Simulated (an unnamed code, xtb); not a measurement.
Ligand exchange: C4H10O + B(CH3)2(SH) → C4H10S + B(CH3)2(OH)

Species: C4H10O `CC(C)CO`, singlet; B(CH3)2(SH), singlet; C4H10S `CC(C)CS`, singlet; B(CH3)2(OH), singlet. The partners trade OH for SH: C–OH and B–SH bonds give way to C–SH and B–OH.

Shapes, held fixed at every level: PBE0-D4/def2-TZVP. Flexible molecules stand in one conformer, not always the lowest. Programs: unnamed code, xtb 6.7.1. Electronic energies: no zero-point or thermal term.

```
               level                    kind  ΔE (kJ/mol)  less CCSD(T)/CBS estimate core time (sum over the molecules)
            GFN2-xTB          semi-empirical        -63.2                      +20.5                                  –
       HF/def2-TZVPP            Hartree–Fock        -83.0                       +0.7                                  –
r2SCAN-D4/def2-TZVPP                meta-GGA        -77.4                       +6.3                               47 s
 B3LYP-D4/def2-TZVPP           global hybrid        -81.1                       +2.6                               58 s
  wB97M-V/def2-TZVPP  range-separated hybrid        -83.0                       +0.7                              2 min
   B2PLYP/def2-TZVPP           double hybrid        -82.6                       +1.1                               73 s
  CCSD(T)/def2-TZVPP   coupled cluster or CI        -81.7                       +2.0                             30 min
CCSD(T)/CBS estimate   coupled cluster or CI        -83.7                        0.0                             36 min
```

The highest level, CCSD(T)/CBS estimate, gives ΔE = -83.7 kJ/mol; the levels span -83.7 to -63.2. The column of differences is taken from that level and isn't an error. No measured value is set beside it here. The CBS estimate extrapolates MP2 from def2-TZVPP and def2-QZVPP and adds CCSD(T) − MP2 in the triple-zeta set, cores frozen. Core time is wall time times threads, on shared x86 and Arm servers, and rough.

Timing, on various AMD EPYC, Arm Neoverse and Intel Xeon processors (where recorded), for example: CCSD(T)/def2-TZVPP single point in the unnamed code (4 runs, 11 to 15 atoms), 80 s to 16 min each on 2 to 4 threads. Each time covers all that its run computed. Some hosts were shared, and the unnamed code was a development build.
